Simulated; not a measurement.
Xe3+, 51 electrons, occupied as [Kr] 4d10 5s2 5p3. Calculated with a radial shooting solver on a logarithmic mesh with Libxc functionals: scalar-relativistic Kohn-Sham, PBE, spin-polarised, spherical densities, point nucleus; open shells are filled with parallel spins first (spin-orbit coupling, left out, can overturn this in heavy ions).

Normalised radial functions P(r) = r R(r), r in bohr:

```
   r/bohr * 4d down (the largest magnitude, 1.16, reaches the edge; | marks zero)
 0.004356                             *
 0.006657                             *
  0.01009                             *
  0.01542                             *
  0.02356                             *
  0.03572                             |*
  0.05458                             |  *
   0.0834                             |      *
   0.1264                             |            *
   0.1932                             |              *
   0.2952                             |     *
   0.4475                *            |
   0.6838  *                          |
    1.045       *                     |
    1.584                    *        |
     2.42                           * |
    3.698                             *
    5.606                             *
```

4d down: eigenvalue -92.471 eV, 1 radial node at r = 0.343 bohr, <r> = 0.870 bohr, 90 % of the charge inside 1.32 bohr.

Time and hardware: the calculation behind this took 0.3 s on one thread of Arm Neoverse N1. The host was shared with other jobs.
